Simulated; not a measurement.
Fm3+, configuration [Hg] 5f12 6p5 (not the ground configuration). All-electron calculation, Dirac Kohn-Sham, BLYP, spin-unpolarised, spherical densities, point nucleus; open shells are shared between the two j in proportion to 2j + 1. Program: a radial shooting solver on a logarithmic mesh with Libxc functionals.

X-ray form factor f0, the Fourier transform of the density (f0(0) = 97):

sin(theta)/lambda (1/angstrom)  f0 (electrons)
0.05                                    96.128
0.1                                     93.655
0.15                                    89.958
0.2                                     85.515
0.25                                    80.777
0.3                                     76.081
0.4                                     67.543
0.5                                     60.462
0.6                                     54.663
0.8                                     45.776
1                                       39.250
1.25                                    33.026
1.5                                     28.002
2                                       20.402

The calculation behind this took 0.33 s of wall time on one thread (processor not recorded).
